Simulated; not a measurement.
Values are calculated unless marked as measured or tabulated.
Task: Cf I, 98 electrons, occupied as [Rn] 5f10 7s2. Code: a radial shooting solver on a logarithmic mesh with Libxc functionals. Model: scalar-relativistic Kohn-Sham, PBE, spin-polarised, spherical densities, point nucleus; open shells are filled with parallel spins first (spin-orbit coupling, left out, can overturn this in heavy ions). Some entries of the table are withheld. Estimate them.

orbital  occ.  eigenvalue (eV)  <r^2> (bohr^2)
1s down     1        -135836.1       0.0002169
1s up       1        -135836.1       0.0002169
2s up       1        -26030.92        0.003215
2s down     1        -26030.91        0.003215
2p up       3        -21065.77        0.002992
2p down     3        -21065.76        0.002992
3s up       1        -6702.339         0.02063
3s down     1        -6701.833         0.02063
3p up       3        -5345.921         0.02279
3p down     3        -5345.383         0.02278
3d up       5        -4291.991         0.01909
3d down     5        -4291.568         0.01909
4s up       1        -1768.621         0.09394
4s down     1        -1768.299         0.09395
4p up       3        -1327.277          0.1119
4p down     3        -1327.013          0.1119
4d up       5        -926.0281          0.1212
4d down     5        -925.7322          0.1211
4f up       7        -515.1612          0.1159
4f down     7        -514.6808          0.1158
5s up       1        -403.0642          0.3879
5s down     1        -401.5255          0.3868
5p up       3        -263.0007          0.5001
5p down     3        -261.0120          0.4986
5d up       5        -127.4189          0.6798
5d down     5        -125.0761          0.6781
6s up       1         -57.2218           1.884
6s down     1         -55.1034           1.908
6p up       3              (1)           3.080
6p down     3              (2)           3.170
5f up       7              (3)           1.771
7s up       1          -4.0631           17.34
7s down     1          -3.8723           18.15
5f down     3              (4)           1.963

Result: 
(1) 6p up eigenvalue (eV): -24.7984
(2) 6p down eigenvalue (eV): -23.3154
(3) 5f up eigenvalue (eV): -5.0310
(4) 5f down eigenvalue (eV): -2.8101

Time and hardware: the run behind this took 0.5 s of wall time on one thread (processor not recorded).
